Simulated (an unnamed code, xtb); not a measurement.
## Two isomers of C5H7B

Structure I is `C#CC(=C)BC`, a singlet and structure II is `B/C(C)=C/C#C`, a singlet. Both are isolated molecules in the gas phase, relaxed with r2SCAN-D4/def2-SVP; the shapes shown needn't be the lowest conformers.

I (Å):

```yaml
atoms:
  - { symbol: C, position_ang: [-1.5746, 0.9093, -1.6156] }
  - { symbol: C, position_ang: [-1.3359, 0.7745, -0.4274] }
  - { symbol: C, position_ang: [-0.9815, 0.5967, 0.9449] }
  - { symbol: C, position_ang: [-1.8836, 0.8257, 1.9372] }
  - { symbol: C, position_ang: [1.5886, -0.1397, 0.2822] }
  - { symbol: B, position_ang: [0.4668, 0.1253, 1.3261] }
  - { symbol: H, position_ang: [-1.8044, 1.0342, -2.6574] }
  - { symbol: H, position_ang: [-2.9110, 1.1492, 1.7347] }
  - { symbol: H, position_ang: [-1.5910, 0.6859, 2.9823] }
  - { symbol: H, position_ang: [0.6918, 0.0225, 2.5147] }
  - { symbol: H, position_ang: [1.2348, -0.2909, -0.7489] }
  - { symbol: H, position_ang: [2.2055, 0.7836, 0.2752] }
  - { symbol: H, position_ang: [2.2817, -0.9439, 0.5749] }
```

II (Å):

```yaml
atoms:
  - { symbol: C, position_ang: [-0.1662, 0.2180, 0.6649] }
  - { symbol: C, position_ang: [-1.5571, 0.3360, 0.1085] }
  - { symbol: C, position_ang: [0.5004, -0.9816, 0.6909] }
  - { symbol: C, position_ang: [0.0003, -2.2186, 0.2208] }
  - { symbol: C, position_ang: [-0.4040, -3.3000, -0.1762] }
  - { symbol: B, position_ang: [0.5794, 1.4453, 1.2354] }
  - { symbol: H, position_ang: [0.0600, 2.5378, 1.2478] }
  - { symbol: H, position_ang: [1.6979, 1.3104, 1.6753] }
  - { symbol: H, position_ang: [-1.9566, -0.6207, -0.2598] }
  - { symbol: H, position_ang: [-1.5795, 1.0662, -0.7182] }
  - { symbol: H, position_ang: [-2.2453, 0.7311, 0.8748] }
  - { symbol: H, position_ang: [1.5144, -1.0050, 1.1111] }
  - { symbol: H, position_ang: [-0.7638, -4.2498, -0.5272] }
```

Runs give these differences E(II) − E(I): GFN2-xTB −26.6 kJ/mol; HF/STO-3G +34.6 kJ/mol (at GFN2-xTB geometries); r2SCAN-D4/def2-SVP//GFN2-xTB +36.2 kJ/mol.

**Question.** Estimate which is lower in electronic energy at CCSD(T)/def2-SVP + ΔMP2/def2-TZVPP, and by roughly how much.

**Answer.** The CCSD(T)/def2-SVP + ΔMP2/def2-TZVPP calculation puts structure I lower, by 38.4 kJ/mol.

Level by level:

```tsv
level	geometry	E(II) − E(I) (kJ/mol)	departure from the last row (kJ/mol)	job, with rough time for the two
GFN2-xTB	GFN2-xTB	−26.6	−65.0	optimisation
HF/STO-3G	GFN2-xTB	+34.6	−3.8	single point, 0.6 s
r2SCAN-D4/def2-SVP//GFN2-xTB	GFN2-xTB	+36.2	−2.2	single point, 4.4 s
r2SCAN-D4/def2-SVP	r2SCAN-D4/def2-SVP	+34.9	−3.6	optimisation, 3.4 min
HF/def2-SVP	r2SCAN-D4/def2-SVP	+41.1	+2.6	part of the CCSD(T) run
MP2/def2-SVP	r2SCAN-D4/def2-SVP	+34.4	−4.0	part of the CCSD(T) run
CCSD(T)/def2-SVP	r2SCAN-D4/def2-SVP	+36.2	−2.3	single point
CCSD(T)/def2-SVP + ΔMP2/def2-TZVPP	r2SCAN-D4/def2-SVP	+38.4		single point, 60 s
```

As drawn, II has 1 C–C, 1 B–H in place of 1 C–B, 1 C–H.

GFN2-xTB puts the two in the other order. The largest departure from CCSD(T)/def2-SVP + ΔMP2/def2-TZVPP is that of GFN2-xTB, 65.0 kJ/mol. The last row adds to CCSD(T) the change of the MP2 difference between the two basis sets, here +2.3 kJ/mol.

With thermal terms from frequencies at re-optimised GFN2-xTB minima (ideal gas, soft modes damped towards free rotors, one conformer each, 298.15 K, 1 atm): on the last row, ΔE + ΔZPE = +37.2, ΔH = +36.7, ΔG = +39.0 kJ/mol.

The correlated steps freeze 6 core orbitals. Programs: unnamed code, xtb 6.7.1; the last row on 2 threads of Intel(R) Xeon(R) Processor @ 2.70GHz on a shared host.
